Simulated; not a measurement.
`CCC1=C[SiH2]1` + NH₃ → `NC1=C[SiH2]1` + ethane  (substitution at a C–C bond)

Computed with an electronic-structure code on PBE0-D4/def2-TZVP structures; ΔE is electronic, products minus reactants. CBS: MP2 limit from def2 TZ/QZ plus the TZ coupled-cluster correction, frozen cores. This one scheme is used for every species. Functionals use def2-TZVPP. B3LYP here is the variant with VWN-RPA as its local correlation; programs differ in this. Each species was taken in one conformer, which may not be the lowest.

```json
{"level": "PBE-D4", "ΔE (eV)": "-0.06"}
{"level": "B3LYP-D4", "ΔE (eV)": "-0.02"}
{"level": "B2PLYP", "ΔE (eV)": "0.00"}
{"level": "PBE", "ΔE (eV)": "-0.10"}
{"level": "MP2/def2-TZVPP", "ΔE (eV)": "0.12"}
{"level": "SCS-MP2/def2-QZVPP", "ΔE (eV)": "0.12"}
{"level": "HF/CBS(def2)", "ΔE (eV)": "0.00"}
{"level": "CCSD/CBS(def2)", "ΔE (eV)": "0.12"}
```

Q: What does CCSD(T)/CBS give? (Best estimate.)

A: the program gave: +0.13 eV. The listed levels differ from it by -0.19, -0.15, -0.13, -0.23, -0.01, -0.01, -0.13, -0.01 eV.

Largest T1 diagnostic among the species: 0.013.

The D4 term adds +0.06 eV with B3LYP and +0.04 eV with PBE0; it sums over pairs of atoms, weighted by their polarisabilities, and B3LYP, whose exchange is more repulsive, gets the larger term. From PBE to PBE0 (25 % exact exchange), in def2-TZVPP and without D4, ΔE moves by +0.03 eV.

CCSD(T)/CBS has its own doubt, a few kJ/mol and more with outer-core shells, so smaller differences from it don't rank the levels.

Wall-clock times of runs on species here (4 to 13 atoms): PBE0-D4/def2-TZVPP single point (4 runs), 0.46 to 3.4 s each on 2 to 4 threads; CCSD(T)/def2-QZVPP single point (2 runs), 10 s to 4.8 min each on 2 threads. They ran on AMD EPYC 7R13 or Arm Neoverse V1 (where recorded). Some hosts were shared, so the times are rough. The program was a development build.
